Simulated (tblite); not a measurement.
Isomers of CH10GeOSi2. Computed with GFN2-xTB (tblite): harmonic, unscaled wavenumbers at the GFN2-xTB geometry, gas phase. This tight-binding method is rough: wavenumbers can miss measured ones by several per cent, in bad cases by 10 to 20. Modes of hydrogen on germanium and silicon can be 10 to 20 % off. One conformer each.

Electronic energies: GFN2-xTB at the same geometries; isomer energies are rough at this level and their order can be wrong.

```
                    SMILES  electronic energy, lowest = 0 (kcal/mol)
  [SiH3]O[SiH2][CH2][GeH3]                                       4.9
   C[Si@@H]([GeH3])O[SiH3]                                       0.0
  [SiH3]C([SiH3])[O][GeH3]                                      66.2
    C[O][GeH2][SiH2][SiH3]                                      64.9
[SiH3][CH2][GeH2][O][SiH3]                                      21.9
```

Q: How do GFN2-xTB zero-point energies change the relative energies?

A: 
```
                    SMILES  ZPE (kcal/mol)  of it from modes above 1550 cm⁻¹  electronic (kcal/mol)  with ZPE, lowest = 0 (kcal/mol)  lowest mode (cm⁻¹)  rings
   C[Si@@H]([GeH3])O[SiH3]            59.6                              34.4                    0.0                              0.0                 18i      0
  [SiH3]O[SiH2][CH2][GeH3]            58.5                              33.2                    4.9                              3.8                  41      0
[SiH3][CH2][GeH2][O][SiH3]            57.5                              33.1                   21.9                             19.7                  10      0
    C[O][GeH2][SiH2][SiH3]            59.1                              33.6                   64.9                             64.4                  14      0
  [SiH3]C([SiH3])[O][GeH3]            55.9                              31.9                   66.2                             62.5                  22      0
```

The zero-point energies span 3.7 kcal/mol, from `[SiH3]C([SiH3])[O][GeH3]` to `C[Si@@H]([GeH3])O[SiH3]`. Slightly imaginary modes are left out of the zero-point energy: `C[Si@@H]([GeH3])O[SiH3]` 17.7i cm⁻¹. The lowest isomer stays, but the order above it changes.

Timing: 5 timed runs behind this (GFN2-xTB harmonic vibrations; inputs of 15 atoms) needed 0.45 to 0.88 s of wall time each (median 0.53 s), on one thread of various Arm Neoverse processors. The hosts were shared with other jobs.
